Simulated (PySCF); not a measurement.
ClGa, charge -1, doublet, at a GFN2-xTB geometry (such geometries of metal compounds can be far from the true shape) (a state made from the parent by changing its charge; the spin is typed, not shown lowest) (a gas-phase anion, which may not be bound at this level). Base run: PySCF with CASSCF(5,5)/6-31G*.

The PySCF input:
```python
from pyscf import gto, scf, mcscf
import numpy

mol = gto.Mole()
mol.atom = '''
    Ga   -0.000000   -0.000000   -0.854968
    Cl    0.000000    0.000000    1.559059
'''
mol.basis = '6-31g*'
mol.charge = -1
mol.spin = 1
mol.verbose = 4
mol.build()

mf = scf.ROHF(mol)
mf.kernel()
mc = mcscf.CASSCF(mf, 5, 5)
mc.fix_spin_(ss=0.75)
mc.kernel()
occ = numpy.linalg.eigvalsh(mc.fcisolver.make_rdm1(mc.ci, mc.ncas, mc.nelecas))[::-1]
ss = mc.fcisolver.spin_square(mc.ci, mc.ncas, mc.nelecas)[0]
print('natural occupations', occ.round(4), ' <S^2>', round(ss, 4))
```

Each row names what was changed in the base input (with any setting that the change needs).

```csv
change,ΔE vs base (kcal/mol),natural occupations,<S^2> of the state,core-seconds (rough)
base,0.000,2.00 1.93 1.00 0.05 0.02,0.75,8
"active space = 7 electrons, 7 orbitals",-5.44,2.00 1.99 1.93 1.00 0.05 0.02 0.01,0.75,20
correction = SC-NEVPT2,-233.9,2.00 1.93 1.00 0.05 0.02,0.75,9
fix_spin_ = off,0.000,2.00 1.93 1.00 0.05 0.02,0.75,6
state_average = 2 states,(withheld),-,-,6
orbitals = fixed (CASCI),11.34,2.00 1.99 1.00 0.01 0.00,0.75,0.7
conv_tol = 1e-5,0.022,2.00 1.93 1.00 0.05 0.02,0.75,6
"active space = 5 electrons, 7 orbitals",-5.22,2.00 1.93 1.00 0.04 0.02 0.01 0.01,0.75,8
"active space = 5 electrons, 6 orbitals",(withheld),(withheld),0.75,20
orbitals = fixed (CASCI); correction = SC-NEVPT2,-231.5,2.00 1.99 1.00 0.01 0.00,0.75,1
"active space = 7 electrons, 9 orbitals",(withheld),(withheld),0.75,10
```

### Question
Complete the blanks.

### Answer

- state_average = 2 states, ΔE vs base (kcal/mol): 4.32
- active space = 5 electrons, 6 orbitals, ΔE vs base (kcal/mol): -2.12
- active space = 5 electrons, 6 orbitals, natural occupations: 2.00 1.93 1.00 0.05 0.02 0.01
- active space = 7 electrons, 9 orbitals, ΔE vs base (kcal/mol): -19.29
- active space = 7 electrons, 9 orbitals, natural occupations: 1.99 1.99 1.93 1.00 0.05 0.02 0.01 0.01 0.01

Active orbitals are taken around the Fermi level unless the row says otherwise; CASSCF can end in different local minima, and two programs can end on different orbitals. State-averaged rows give the lowest state.

Open shells are given as the SCF converged; they aren't shown to be the lowest states, and a large step between rows can be another state.

A gas-phase anion may not be bound at this level; its values then depend on the basis.
